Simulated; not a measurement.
**Energy profile**

The step: CH₄F₂OSi ([CH3][O][SiH]([F])[F]) → CH₄O ([CH3][OH]) + SiF₂ (still joined by a long Si–O bond); bonds formed: O2–H4; bonds broken: Si1–H4; bonds weakened to dative contacts: Si1–O2 (atoms numbered as in the saddle structure below).

```xyz
9
angstrom
Si -1.4765 0.2280 0.7136
O 0.0376 0.7017 -0.1137
C 1.1642 -0.1164 -0.4615
H -0.1913 1.1953 1.0341
F -2.6023 0.2898 -0.4168
F -1.2585 -1.3479 0.9243
H 2.0411 0.5241 -0.5439
H 0.9584 -0.5824 -1.4252
H 1.3273 -0.8923 0.2890
```

Electronic energies by CCSD(T) at an estimated basis limit (MP2 extrapolated from triple and quadruple zeta, plus CCSD(T) − MP2 in triple zeta), on PBE0-D4/def2-TZVP structures; CH$_{4}$F$_{2}$OSi, closed shell; no counterpoise correction. Basis: def2-TZVPP and def2-QZVPP; cores frozen in the correlated methods. Extrapolation: Hartree–Fock as exp(−7.88 √X), correlation as X^−2.97.

Question: Give the profile in kcal/mol, counted from the start structure. (To be estimated.)

Answer: By the calculation:
| point | kcal/mol |
| --- | --- |
| start structure | 0.00 |
| saddle | 80.70 |
| end structure | 50.58 |
| separated: SiF$_{2}$ (linked as [F][Si][F]; Si1, F5, F6; singlet) + CH$_{4}$O (linked as [CH3][OH]; O2, C3, H4, H7, H8, H9; singlet) | 63.23 |

T1 diagnostic: at most 0.015. The restricted Hartree–Fock reference is unstable towards an unrestricted one at one or more of these structures.

Losses and insertions of silylenes and their heavier kin drive the gas-phase chemistry of silicon and germanium vapour deposition.

For scale, one of the runs: CCSD(T)/def2-TZVPP, 222 basis functions, launched by `dft run in.yaml --threads 4 --pin off --events-out ev --progress --plain --max-ram 9574MiB`. Time: 110 s of wall clock on 4 CPU threads of an Arm Neoverse V2; the host was shared. Peak host memory: 3.7 GiB.
